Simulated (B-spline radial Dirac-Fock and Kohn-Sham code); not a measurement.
Core and valence levels of Bk

System: the Bk atom in the configuration [Rn] 5f11 (not the ground configuration); nuclear rms radius 5.8153 fm (A = 247).

Input file task.json (cfg lists n, l and occupation; rrms is the nuclear radius in fm):

```json
{"items": [{
  "Z": 97,
  "q": 0,
  "cfg": [[1, 0, 2], [2, 0, 2], [2, 1, 6], [3, 0, 2], [3, 1, 6], [3, 2, 10], [4, 0, 2], [4, 1, 6], [4, 2, 10], [4, 3, 14], [5, 0, 2], [5, 1, 6], [5, 2, 10], [5, 3, 11], [6, 0, 2], [6, 1, 6]],
  "A": 247,
  "rrms": 5.8153,
  "do": ["binding"]
}]}
```

Run with: `python xray_run.py task.json out`

Model: Dirac-Fock (average of configuration) total-energy differences with a finite nucleus, the Breit interaction including its frequency dependence, and self-energy and vacuum-polarisation corrections. Program: an atomic code on a B-spline grid. Correlation energy is missing from these numbers. Energies are counted from the vacuum level. Subshells whose hole state is unreliable or did not converge are left out.

All terms are in eV, carry their sign (relaxation lowers the binding energy) and add up to the binding energy; ⟨r⟩ is the mean radius of the orbital in the initial state.

| subshell | −ε (Koopmans) | relaxation | Breit | QED | binding energy | ⟨r⟩ (bohr) |
| --- | --- | --- | --- | --- | --- | --- |
| K (1s) | 132547.8 | -116.67 | -578.43 | -309.91 | 131542.8 | 0.013 |
| L1 (2s) | 25459.1 | -73.02 | -73.92 | -53.16 | 25259.0 | 0.052 |
| L2 (2p1/2) | 24570.5 | -79.17 | -122.42 | -5.63 | 24363.3 | 0.042 |
| L3 (2p3/2) | 19568.9 | -72.06 | -62.50 | -7.30 | 19427.1 | 0.053 |
| M1 (3s) | 6618.8 | -45.28 | -15.06 | -12.51 | 6545.9 | 0.136 |
| M2 (3p1/2) | 6213.6 | -47.03 | -25.25 | -1.74 | 6139.6 | 0.127 |
| M3 (3p3/2) | 5034.2 | -43.01 | -12.07 | -2.03 | 4977.0 | 0.147 |
| M4 (3d3/2) | 4404.5 | -46.96 | -10.99 | 0.79 | 4347.3 | 0.126 |
| M5 (3d5/2) | 4174.2 | -45.62 | -7.31 | 0.23 | 4121.5 | 0.132 |
| N1 (4s) | 1779.6 | -25.51 | -3.66 | -3.41 | 1747.0 | 0.293 |
| N2 (4p1/2) | 1592.6 | -25.74 | -6.19 | -0.42 | 1560.3 | 0.291 |
| N3 (4p3/2) | 1273.2 | -23.58 | -2.57 | -0.52 | 1246.5 | 0.328 |
| N4 (4d3/2) | 977.4 | -23.99 | -2.01 | 0.21 | 951.6 | 0.322 |
| N5 (4d5/2) | 919.3 | -23.35 | -1.11 | 0.07 | 894.9 | 0.333 |
| O1 (5s) | 413.4 | -14.43 | -0.93 | -0.90 | 397.1 | 0.606 |
| O2 (5p1/2) | 335.9 | -14.09 | -1.48 | -0.11 | 320.2 | 0.627 |
| O3 (5p3/2) | 256.0 | -12.47 | -0.56 | -0.13 | 242.9 | 0.704 |
| O4 (5d3/2) | 140.2 | -11.53 | -0.35 | 0.04 | 128.4 | 0.780 |
| O5 (5d5/2) | 127.4 | -10.55 | -0.16 | 0.01 | 116.7 | 0.808 |
| P1 (6s) | 58.83 | -5.51 | -0.23 | -0.19 | 52.90 | 1.374 |
| P2 (6p1/2) | 34.55 | -4.75 | -0.27 | -0.03 | 29.49 | 1.531 |
| P3 (6p3/2) | 21.69 | -3.48 | -0.11 | -0.02 | 18.07 | 1.830 |

For the deepest level, K (1s), the Breit terms make up -0.440 % of the binding energy, QED -0.236 % and orbital relaxation -0.089 %.

Spin-orbit splittings: 2p 4936.2 eV, 3p 1162.6 eV, 3d 225.8 eV, 4p 313.8 eV, 4d 56.61 eV, 5p 77.32 eV, 5d 11.70 eV.

Values without a named source are computed, but for edge energies of neutral atoms, which are taken from tables.
